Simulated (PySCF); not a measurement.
**Electron correlation in Ds⁹⁷⁺ (darmstadtium, charge +97)**

[Ne] 3s2 3p1, 2P determinant. Calculation: PySCF 2.14, in an even-tempered Gaussian basis (16 s from 41 bohr⁻², ratio 2.5; 13 p from 54 bohr⁻², ratio 2.5; 4 d from 200 bohr⁻², ratio 2.7; 4 f from 300 bohr⁻², ratio 2.7); scalar relativity by spin-free X2C-1e. Frozen: 1s2; 11 electrons correlated; the 18 highest virtual orbitals of each spin left out.

```tsv
level	correlation energy (mhartree)
CCSD	-573.13
(T)	-0.10
CCSD(T)	-573.23
```

Diagnostics: T1 = 6.0e-05, D1 = 0.0002, largest double amplitude 0.010.

Spin-orbit coupling, absent here, splits the open shell strongly.

Cost of the coupled-cluster step: 58 s of wall time on 1 thread of Neoverse-N1 (shared host), for 11 correlated electrons.

Iterations:

```
CC2 = 0
CCSD nocc = (np.int64(6), np.int64(5)), nmo = (84, 84)
frozen orbitals [[0, 85, 86, 87, 88, 89, 90, 91, 92, 93, 94, 95, 96, 97, 98, 99, 100, 101, 102], [0, 85, 86, 87, 88, 89, 90, 91, 92, 93, 94, 95, 96, 97, 98, 99, 100, 101, 102]]
max_cycle = 100
direct = 0
conv_tol = 1e-08
conv_tol_normt = 1e-06
diis_space = 8
diis_start_cycle = 0
Init t2, MP2 energy = -0.56987866732197
Init E_corr(UCCSD) = -0.56987866732197
cycle = 1  E_corr(UCCSD) = -0.57286611999029  dE = -0.00298745267  norm(t1,t2) = 0.00108016
cycle = 2  E_corr(UCCSD) = -0.573113828778449  dE = -0.000247708788  norm(t1,t2) = 8.31543e-05
cycle = 3  E_corr(UCCSD) = -0.573132224109046  dE = -1.83953306e-05  norm(t1,t2) = 6.76212e-06
cycle = 4  E_corr(UCCSD) = -0.573132187291223  dE = 3.68178229e-08  norm(t1,t2) = 7.3021e-08
cycle = 5  E_corr(UCCSD) = -0.57313218713501  dE = 1.56213487e-10  norm(t1,t2) = 1.06038e-09
UCCSD converged
E(UCCSD) = -29949.69422551501  E_corr = -0.5731321871350098
UCCSD(T) correction = -0.000101389753120809
```

At this charge the one-electron X2C treatment keeps the bare 1/r₁₂, with no two-electron picture change or Breit term. The effect here is smaller than on the frozen 1s shell; and a scalar Hamiltonian misses the large spin-orbit splitting of the p shells, which matters for ns² → np² pairs.
